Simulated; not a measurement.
All-electron atom: the francium ion Fr9+ in [Kr] 4d10 4f14 5s1 5p6 5d10 6s1 (not the ground configuration).

Calculated with a radial shooting solver on a logarithmic mesh with Libxc functionals: scalar-relativistic Kohn-Sham, r2SCAN, spin-polarised, spherical densities, finite nucleus; open shells are filled with parallel spins first (spin-orbit coupling, left out, can overturn this in heavy ions); meta-GGA in the generalised Kohn-Sham scheme; Fermi nuclear charge, rms radius 5.6951 fm.

Energy parts (eV):
part                       energy
total                  -659175.17
kinetic                 758331.35
electron-nucleus      -1645181.56
Hartree                 239206.12
exchange-correlation    -11531.09

Orbitals (lengths in bohr, moments of r in powers of bohr; r(90%) holds 90 % of the orbital's charge):
orbital,occ.,eigenvalue (eV),<r>,r(90%),<r^4>
1s up,1,-101562.5,0.01480,0.0273,2.627e-07
1s down,1,-101562.2,0.01480,0.0273,2.627e-07
2s up,1,-18721.52,0.06221,0.0970,0.00003691
2s down,1,-18721.31,0.06221,0.0970,0.00003691
2p up,3,-15849.10,0.05719,0.0935,0.00003198
2p down,3,-15848.88,0.05719,0.0935,0.00003198
3s up,1,-4730.022,0.1603,0.235,0.001307
3s down,1,-4729.796,0.1603,0.235,0.001307
3p up,3,-3917.239,0.1634,0.244,0.001505
3p down,3,-3917.000,0.1634,0.244,0.001505
3d up,5,-3147.983,0.1484,0.230,0.001160
3d down,5,-3147.718,0.1484,0.230,0.001160
4s up,1,-1250.790,0.3499,0.500,0.02733
4s down,1,-1250.221,0.3499,0.500,0.02729
4p up,3,-983.5479,0.3744,0.541,0.03710
4p down,3,-982.9647,0.3743,0.541,0.03699
4d up,5,-692.1431,0.3907,0.579,0.04798
4d down,5,-691.4572,0.3904,0.578,0.04776
4f up,7,-376.3894,0.3959,0.619,0.06286
4f down,7,-375.6476,0.3954,0.617,0.06240
5s up,1,-351.2479,0.7450,1.05,0.5397
5s down,0,-348.8202,0.7462,1.05,0.5426
5p up,3,-270.8528,0.8340,1.19,0.8669
5p down,3,-268.8449,0.8352,1.19,0.8674
5d up,5,-179.6955,0.9817,1.42,1.762
5d down,5,-177.9969,0.9803,1.42,1.738
6s up,1,-134.4108,1.516,2.11,8.834
6s down,0,-131.3870,1.516,2.12,8.910

The highest occupied level is 6s up at -134.41 eV. The configuration is held as typed, so some empty levels lie below it. The spin density at the nucleus is 5076 e/bohr^3 (1s 22, 2s 8, 3s 7, 4s 7, 5s 4007, 6s 1025). The electron density at the nucleus is 4.453e+06 e/bohr^3 (large components only). The density falls to 0.001 e/bohr^3 at r = 2.60 bohr.

Run time: the run behind this took 0.26 s of wall time on one thread (processor not recorded).
